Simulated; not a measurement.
The numbers below are computed, except where a source is named.
Q: The mean radii <r> (bohr) of the occupied orbitals of an atom or ion are listed with their occupations. Level of theory: scalar-relativistic Kohn-Sham, SCAN, spin-polarised, spherical densities, finite nucleus; meta-GGA in the generalised Kohn-Sham scheme; Fermi nuclear charge, rms radius of each element as measured or else 0.836 A^(1/3) + 0.57 fm (a radial shooting solver on a logarithmic mesh with Libxc functionals).

| orbital | occ. | <r> |
|---|---|---|
| 1s up | 1 | 0.01554 |
| 1s down | 1 | 0.01554 |
| 2s up | 1 | 0.06536 |
| 2s down | 1 | 0.06536 |
| 2p up | 3 | 0.05967 |
| 2p down | 3 | 0.05967 |
| 3s up | 1 | 0.1686 |
| 3s down | 1 | 0.1686 |
| 3p up | 3 | 0.1710 |
| 3p down | 3 | 0.1710 |
| 3d up | 5 | 0.1552 |
| 3d down | 5 | 0.1552 |
| 4s up | 1 | 0.3696 |
| 4s down | 1 | 0.3697 |
| 4p up | 3 | 0.3946 |
| 4p down | 3 | 0.3946 |
| 4d up | 5 | 0.4135 |
| 4d down | 5 | 0.4132 |
| 4f up | 7 | 0.4269 |
| 4f down | 7 | 0.4257 |
| 5s up | 1 | 0.7990 |
| 5s down | 1 | 0.7946 |
| 5p up | 3 | 0.8903 |
| 5p down | 3 | 0.8866 |
| 5d up | 5 | 1.043 |
| 5d down | 1 | 1.044 |

Name the element and its charge. Open shells, if any, are filled with parallel spins first.

A: Z = 84, polonium, charge +10: Po10+ in [Xe] 4f14 5d6. The 1s radius gives Z: for a bare nucleus <r> = (2 gamma + 1)/(2Z) with gamma = sqrt(1 - (Z/c)^2), 0.01536 bohr for Z = 84, and screening makes it slightly larger (0.01554 here). The occupations add up to 74, and the charge is Z minus that.

Timing: the run behind this needed 0.33 s on one thread (processor not recorded).
